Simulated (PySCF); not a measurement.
C₂H₇FGe. Atoms are numbered in the order given.

```xyz
11

Ge     0.5380     0.3995    -0.1722
F      1.2038    -0.8568     0.8636
C     -1.2346    -0.2336    -0.7095
C     -2.1309    -0.5624     0.4884
H      0.4799     1.6703     0.7026
H      1.5247     0.5525    -1.3483
H     -1.6868     0.5428    -1.3508
H     -1.0837    -1.1199    -1.3478
H     -1.6669    -1.3279     1.1295
H     -2.3111     0.3268     1.1146
H     -3.1128    -0.9435     0.1644
```
Charge 0, spin multiplicity 1.

The structure is a stationary point at B3LYP-D3(BJ)/def2-SVP. The values are those of a single conformer.

All values below come from PBE/def2-TZVP run with PySCF.

Atomic charges (e):

```csv
atom,Mulliken,IAO,meta-Löwdin,Löwdin
Ge1,0.45,0.89,0.76,0.42
F2,-0.37,-0.52,-0.50,-0.15
C3,-0.31,-0.51,-0.40,-0.46
C4,-0.36,-0.42,-0.34,-0.34
H5,-0.02,-0.10,-0.07,-0.06
H6,-0.02,-0.09,-0.06,-0.06
H7,0.12,0.15,0.12,0.14
H8,0.13,0.16,0.13,0.14
H9,0.14,0.15,0.12,0.13
H10,0.12,0.14,0.11,0.12
H11,0.12,0.15,0.12,0.12
```
